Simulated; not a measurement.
Input:

Input:
```yaml
crystal:
  periodic: [false, false, false]
  atoms:
    - {symbol: B, position_ang: [-0.00790747, 0.00923524, -0.01908138]}
    - {symbol: N, position_ang: [-1.26225292, -0.00857877, -0.04774938]}
    - {symbol: H, position_ang: [1.21552187, 0.02660787, 0.00887921]}
basis:
  gaussian:
    orbitals: def2-TZVP
hamiltonian:
  xc: b3lyp
  dispersion: d3bj
total_charge: -1
relax: {f_tol: 0.002, max_steps: 150}
```

Problem. What final total energy does it print?

Solution. -80.23344 Eh (B3LYP-D3(BJ)/def2-TZVP). The basis has 68 functions.
